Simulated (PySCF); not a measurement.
## Rn²⁺ (radon, charge +2) across methods

[Xe] 4f14 5d10 6s1 6p5, high-spin 3P determinant (an excited configuration). Computed with PySCF 2.14 in aug-cc-pVQZ-PP with ECP60MDF (7s7p5d3f2g, 92 functions), with scalar relativity through the core potential.

```
 method  E (hartree)  mean ε 6s α (eV)  mean ε 6p α (eV)  mean ε 6p β (eV)  Σ⟨r²⟩ (bohr²)   ⟨S²⟩
   MN15    -286.3461           -46.114           -28.582           -26.559          50.84  2.004
 r2SCAN    -287.0863           -43.078           -26.963           -25.095          50.89  2.008
   PBE0    -286.9684           -44.525           -27.879           -25.889          50.93  2.004
    UHF   -285.84650           -50.733           -31.318           -27.326          51.60  2.012
    LDA    -286.6166           -42.331           -26.549           -25.249          50.91  2.002
  M06-L    -287.1015           -42.060           -26.161           -24.698          51.14  2.003
    PBE    -286.9880           -42.076           -26.421           -24.979          50.90  2.003
r2SCAN0    -287.0263           -45.272           -28.262           -25.954          50.95  2.008
```

Question: Estimate the same row for PBEsol.

Answer: E (hartree) = -286.7312; mean ε 6s α (eV) = -42.164; mean ε 6p α (eV) = -26.451; mean ε 6p β (eV) = -25.013; Σ⟨r²⟩ (bohr²) = 50.85; ⟨S²⟩ = 2.003.

Energies and moments cover only the electrons outside the core potential. Spin-orbit coupling, absent here, splits the open shell strongly.
